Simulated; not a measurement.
Gas-phase electronic energies from the program, PBE0-D4/def2-TZVP geometries. CCSD(T)/CBS adds triple-zeta CCSD(T) − MP2 to the extrapolated MP2 energy (def2 sets, frozen cores). This one scheme is used for every species. DFT in def2-TZVPP. HSE06 is defined as in plane-wave codes. Each species was taken in one conformer, which may not be the lowest.

Reaction (formal exchange of groups at a B–Al bond): `N[BH][Al]([Cl])[Cl]` + `C=C[SiH3]` → `C=C([SiH3])BN` + `[Cl][AlH][Cl]`

**Question.** Is it downhill or uphill in electronic energy at CCSD(T)/CBS, and by how much? (Estimate.)

**Answer.** Computed: Downhill: ΔE = -0.33 eV.

**Question.** What do these levels give: LDA (SPW92), revPBE-D4, ωB97X-V, PBE, PBE0, HSE06, CAM-B3LYP, LC-ωPBE, CCSD(T)/def2-SVP, MP2/def2-TZVPP, CCSD/def2-TZVPP, MP2/def2-QZVPP? (Estimate.)

**Answer.** The calculation gave: LDA (SPW92) -0.33, revPBE-D4 -0.29, ωB97X-V -0.32, PBE -0.23, PBE0 -0.27, HSE06 -0.27, CAM-B3LYP -0.32, LC-ωPBE -0.29, CCSD(T)/def2-SVP -0.33, MP2/def2-TZVPP -0.40, CCSD/def2-TZVPP -0.32, MP2/def2-QZVPP -0.41 eV.

Largest T1 diagnostic among the species: 0.013.

The D4 term adds −0.04 eV with B3LYP and −0.02 eV with PBE0; it sums over pairs of atoms, weighted by their polarisabilities, and B3LYP, whose exchange is more repulsive, gets the larger term. From BLYP to BHLYP (50 % exact exchange), in def2-TZVPP and without D4, ΔE moves by −0.10 eV.

B3LYP here is the variant with VWN-RPA as its local correlation; programs differ in this.

Wall-clock times of runs on species here (4 to 13 atoms): revPBE-D4/def2-TZVPP single point (4 runs), 0.65 to 3.1 s each; CCSD(T)/def2-SVP single point (4 runs), 0.3 to 6 s each; PBE0-D4/def2-TZVP relaxation (4 runs), 3.3 to 55 s each; PBE0-D4/def2-TZVP vibrational analysis (4 runs), 11 s to 3.3 min each. They ran on 2 to 4 threads of Arm Neoverse V1 or Arm Neoverse V2 (where recorded). Some hosts were shared, so the times are rough. The program was a development build.
